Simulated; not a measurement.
Reactions of C2H6FNSi (`CN1[SiH2]C1F`).

Isolated molecules relaxed with PBE0-D4/def2-TZVP; ΔE leaves out vibrations. CBS: MP2 limit from def2 TZ/QZ plus the TZ coupled-cluster correction, frozen cores. This one scheme is used for every species. Triplets are unrestricted, without spin–orbit coupling. One conformer a species, not always the lowest.

Order these by ΔE at CCSD(T)/CBS, lowest first. (An estimate is asked.)
A. `CN1[SiH2]C1F` → `C[SiH2]/N=C/F`
B. `CN1[SiH2]C1F` → `[CH2]` (triplet) + `FC1N[SiH2]1`
C. `CN1[SiH2]C1F` → `C=C(F)[SiH2]N`
D. `CN1[SiH2]C1F` + H₂O → `CN1[SiH2]C1O` + H–F

A (-41.5 kcal/mol), C (-34.3 kcal/mol), D (+0.5 kcal/mol), B (+98.6 kcal/mol).

Largest T1 diagnostic: 0.013, for `FC1N[SiH2]1`.

Wall-clock times of runs on species here: PBE0-D4/def2-TZVP relaxation (8 runs), 0.76 to 71 s each. They ran on 2 to 4 threads of various AMD EPYC, Arm Neoverse and Intel Xeon processors (where recorded). Some shared hosts; development build.
